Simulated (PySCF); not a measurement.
These are PBE0-D3(BJ)/def2-TZVP (PySCF) values and carry that method's errors. Gas-phase values, no solvent. 

Reference species (SMILES): `[SiH3][Si@@H]1C[SiH2]1` (neutral, multiplicity 1).

```
Item              Value
-------------  --------
HOMO           -6.67 eV
dipole moment    0.45 D
```

Changed species: `[SiH2]=C([SiH3])[SiH3]`.

Give the shifts of the HOMO and dipole moment.

the HOMO decreases by 0.44 eV, to -7.11 eV; the dipole moment increases by 1.65 D, to 2.10 D.
